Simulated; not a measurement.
Reactions of C₄H₁₁Al (`CC(C)[CH2][AlH2]`).

Computed with an electronic-structure code on PBE0-D4/def2-TZVP structures; ΔE is electronic, products minus reactants. CCSD(T)/CBS adds triple-zeta CCSD(T) − MP2 to the extrapolated MP2 energy (def2 sets, frozen cores). This one scheme is used for every species. Double bonds are as drawn, so ΔE can hold a change between cis and trans. Each species was taken in one conformer, which may not be the lowest. Close contacts that the SMILES don't draw, and that count in the energies: Al···S 2.51 Å in `N=CS[CH2][AlH2]`.

Task: Order these by ΔE at CCSD(T)/CBS, lowest first. (An estimate is asked.)
A. `CC(C)[CH2][AlH2]` + `F/C=C\S` → `F/C=C/[S][AlH2]` + `CC(C)C`
B. `CC(C)[CH2][AlH2]` + `N=CS` → `N=CS[CH2][AlH2]` + `CCC`
C. `CC(C)[CH2][AlH2]` + `CCCS` → `CCC[S][AlH2]` + `CC(C)C`
D. `CC(C)[CH2][AlH2]` + `NB(F)Cl` → `CC(C)NB(F)Cl` + `[CH3][AlH2]`
E. `CC(C)[CH2][AlH2]` + `[CH3][Al]([OH])[F]` → `CC(C)[O][Al]([CH3])[F]` + `[CH3][AlH2]`

Result: C (-131.7 kJ/mol), A (-120.1 kJ/mol), B (-18.2 kJ/mol), D (+5.1 kJ/mol), E (+25.4 kJ/mol).

Largest T1 diagnostic: 0.014, for `N=CS[CH2][AlH2]`.

Wall times of runs on species here: PBE0-D4/def2-TZVP vibrational analysis (7 runs), 36 s to 8.3 min each. They ran on 2 to 4 threads of Arm Neoverse V2 or Intel Xeon 6975P-C (where recorded). Some shared hosts; development build.
